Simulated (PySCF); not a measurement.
Molecule: `C[Si](Cl)(Cl)Cl`, CH₃Cl₃Si.

Molfile (atoms numbered from 1):
```
CH3Cl3Si
     RDKit          3D

  8  7  0  0  0  0  0  0  0  0999 V2000
   -0.9978   -0.3168    0.0912 C   0  0  0  0  0  0  0  0  0  0  0  0
    0.7534    0.2430   -0.0798 Si  0  0  0  0  0  4  0  0  0  0  0  0
    1.6709   -0.7253   -1.6387 Cl  0  0  0  0  0  0  0  0  0  0  0  0
    0.8481    2.2629   -0.4367 Cl  0  0  0  0  0  0  0  0  0  0  0  0
    1.8084   -0.1503    1.6358 Cl  0  0  0  0  0  0  0  0  0  0  0  0
   -1.0352   -1.4127    0.1814 H   0  0  0  0  0  0  0  0  0  0  0  0
   -1.4500    0.1302    0.9889 H   0  0  0  0  0  0  0  0  0  0  0  0
   -1.5798   -0.0122   -0.7912 H   0  0  0  0  0  0  0  0  0  0  0  0
  1  2  1  0
  2  3  1  0
  2  4  1  0
  2  5  1  0
  1  6  1  0
  1  7  1  0
  1  8  1  0
M  END
```

Spin–spin couplings on one PBE0-D3(BJ)/def2-SVP geometry, PySCF, gas phase, non-relativistic, equivalent pairs averaged; isotopes ¹³C, ¹H, ²⁹Si; basis pcJ-1.

Task: How do the couplings (Hz) change with the functional? Times are CPU seconds on shared hosts with different chips, so compare them loosely.

Result: 
```tsv
functional	functions	¹J(C1,H6)	¹J(C1,Si2)	²J(H6,H7)	²J(Si2,H6)	core-s
HF	181	159.9	-138.8	-30.4	23.9	36
LDA	181	105.8	-55.3	-8.9	3.3	23
PBE	181	125.0	-69.9	-13.1	5.1	37
KT2	181	132.3	-60.0	-17.8	6.9	40
B3LYP	181	136.2	-84.4	-14.9	6.6	32
PBE0	181	128.2	-81.3	-15.3	8.1	57
B97-2	181	122.4	-89.4	-13.0	6.3	56
BHandHLYP	181	145.3	-101.2	-18.3	10.4	31
CAM-B3LYP	181	133.4	-86.7	-15.2	7.8	77
```

Hardware used for the timed runs behind this: one thread of Arm Neoverse V1 (where recorded). Some machines were shared with other jobs.
